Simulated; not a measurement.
Someone meant to run SVWN5/STO-3G on CH₉AlO₂Si₂, singlet, at a GFN2-xTB geometry (such geometries of metal compounds can be far from the true shape).

Here is a job for the program.
Input:
```yaml
crystal:
  periodic: [false, false, false]
  atoms:
    - {symbol: Al, position_ang: [0.62025993, 0.97776455, 0.88613474]}
    - {symbol: C, position_ang: [2.20810748, 3.51559421, 3.14823117]}
    - {symbol: H, position_ang: [3.38713167, 2.61248760, 4.57322914]}
    - {symbol: H, position_ang: [0.78092439, 4.64907417, 4.10812094]}
    - {symbol: H, position_ang: [3.38653310, 4.82551597, 2.08060351]}
    - {symbol: O, position_ang: [-1.48481029, 1.86822331, -1.31905858]}
    - {symbol: Si, position_ang: [-3.53533397, 2.62953155, -3.48113031]}
    - {symbol: H, position_ang: [-6.04297809, 2.03117088, -2.47445624]}
    - {symbol: H, position_ang: [-2.95631469, 1.16840617, -5.75748724]}
    - {symbol: H, position_ang: [-3.23773174, 5.34882618, -3.91488782]}
    - {symbol: O, position_ang: [1.33904852, -2.10839401, 1.10950863]}
    - {symbol: Si, position_ang: [1.97017708, -5.11446206, 1.24909538]}
    - {symbol: H, position_ang: [-0.36911958, -6.42520556, 1.93164586]}
    - {symbol: H, position_ang: [3.90900259, -5.41506087, 3.20458609]}
    - {symbol: H, position_ang: [2.90881922, -5.88932682, -1.23560466]}
basis:
  gaussian:
    orbitals: STO-3G
hamiltonian:
  xc: {name: SVWN5}
```

The log (banner, timings and long lists left out):

```
Functional definition: SVWN5
577 factors; integrals over basis functions are off by at most 4.0e-5 eV
mean field evaluation 1: about -27031.9136 eV, gradient 8.0e1 eV
mean field evaluation 2: about -26189.5033 eV, gradient 1.3e2 eV
mean field evaluation 4: about -26694.8964 eV, gradient 4.3e1 eV
mean field evaluation 8: about -27094.6457 eV, gradient 8.9e0 eV
mean field evaluation 16: about -27098.9822 eV, gradient 1.0e0 eV
mean field evaluation 32: about -27099.1939 eV, gradient 4.2e-3 eV
mean field evaluation 64: about -27094.1313 eV, gradient 1.6e1 eV
mean field evaluation 96: about -27099.1914 eV, gradient 1.7e-1 eV
mean field evaluation 128: about -27098.0459 eV, gradient 5.9e0 eV
mean field evaluation 160: about -27098.8323 eV, gradient 1.2e0 eV
mean field evaluation 192: about -27099.1502 eV, gradient 6.6e-1 eV
mean field evaluation 224: about -27099.1894 eV, gradient 9.7e-2 eV
mean field evaluation 256: about -27099.1100 eV, gradient 2.6e-1 eV
mean field evaluation 288: about -27089.0972 eV, gradient 3.0e1 eV
mean field evaluation 320: about -27099.1849 eV, gradient 9.0e-2 eV
mean field evaluation 352: about -27099.1540 eV, gradient 7.6e-1 eV
mean field evaluation 384: about -27097.8977 eV, gradient 5.3e0 eV
mean field evaluation 416: about -27099.1695 eV, gradient 1.7e-1 eV
mean field evaluation 448: about -27099.1393 eV, gradient 9.7e-1 eV
mean field evaluation 480: about -27099.1929 eV, gradient 1.6e-1 eV
mean field -27099.19809506 eV, -995.8771614974 hartree, gradient 2.3e-6 eV, S^2 0.000000; 18 other end points of the search recorded, 0 dependent functions left out
reference -27099.19814645 eV, -995.8771633859 hartree; 36, 36 occupied and 15, 15 virtual orbitals, 577 factors
Total energy: -27099.19814645 eV, -995.8771633859 hartree
```

### Question
Diagnose this run.

### Answer
Coordinates in bohr were typed under position_ang. The run ends without an error, but with the wrong result: -995.87716 Eh against -998.31097 Eh for the correct input (2.43 Eh). Mend: convert them to ångström.
Input:
```diff
   atoms:
-    - {symbol: Al, position_ang: [0.62025993, 0.97776455, 0.88613474]}
-    - {symbol: C, position_ang: [2.20810748, 3.51559421, 3.14823117]}
-    - {symbol: H, position_ang: [3.38713167, 2.61248760, 4.57322914]}
-    - {symbol: H, position_ang: [0.78092439, 4.64907417, 4.10812094]}
-    - {symbol: H, position_ang: [3.38653310, 4.82551597, 2.08060351]}
-    - {symbol: O, position_ang: [-1.48481029, 1.86822331, -1.31905858]}
-    - {symbol: Si, position_ang: [-3.53533397, 2.62953155, -3.48113031]}
-    - {symbol: H, position_ang: [-6.04297809, 2.03117088, -2.47445624]}
-    - {symbol: H, position_ang: [-2.95631469, 1.16840617, -5.75748724]}
-    - {symbol: H, position_ang: [-3.23773174, 5.34882618, -3.91488782]}
-    - {symbol: O, position_ang: [1.33904852, -2.10839401, 1.10950863]}
-    - {symbol: Si, position_ang: [1.97017708, -5.11446206, 1.24909538]}
-    - {symbol: H, position_ang: [-0.36911958, -6.42520556, 1.93164586]}
-    - {symbol: H, position_ang: [3.90900259, -5.41506087, 3.20458609]}
-    - {symbol: H, position_ang: [2.90881922, -5.88932682, -1.23560466]}
+    - {symbol: Al, position_ang: [0.32822742, 0.51741072, 0.46892231]}
+    - {symbol: C, position_ang: [1.16848016, 1.86037234, 1.66597219]}
+    - {symbol: H, position_ang: [1.79239289, 1.38246890, 2.42004864]}
+    - {symbol: H, position_ang: [0.41324739, 2.46018410, 2.17392398]}
+    - {symbol: H, position_ang: [1.79207614, 2.55355308, 1.10100796]}
+    - {symbol: O, position_ang: [-0.78572777, 0.98862120, -0.69801574]}
+    - {symbol: Si, position_ang: [-1.87081817, 1.39148817, -1.84213483]}
+    - {symbol: H, position_ang: [-3.19780629, 1.07484934, -1.30942585]}
+    - {symbol: H, position_ang: [-1.56441436, 0.61829392, -3.04673104]}
+    - {symbol: H, position_ang: [-1.71333385, 2.83047692, -2.07166942]}
+    - {symbol: O, position_ang: [0.70859396, -1.11571406, 0.58712668]}
+    - {symbol: Si, position_ang: [1.04257281, -2.70645677, 0.66099281]}
+    - {symbol: H, position_ang: [-0.19532967, -3.40007236, 1.02218297]}
+    - {symbol: H, position_ang: [2.06855509, -2.86552681, 1.69579393]}
+    - {symbol: H, position_ang: [1.53928084, -3.11649754, -0.65385383]}
 basis:
```
